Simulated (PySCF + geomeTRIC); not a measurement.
A geometry relaxed with B3LYP-D3(BJ)/def2-TZVP in PySCF + geomeTRIC, charge 0, multiplicity 1:

```xyz
11

H     -1.7859     1.4910     0.3985
H      0.5995    -0.8114    -0.9789
H      2.4202     0.2407     0.1385
C     -1.3237     0.5776     0.0244
H      0.3848    -1.6242     0.5861
H      0.0659     0.5616     1.5273
H     -1.3152     0.6310    -1.0663
N      0.0444     0.4913     0.5161
H     -1.9607    -0.2719     0.3135
O      2.1103    -0.6210     0.4453
C      0.7455    -0.7050     0.1043
```

### Question
Write the SMILES of this molecule.

### Answer
`CNCO`
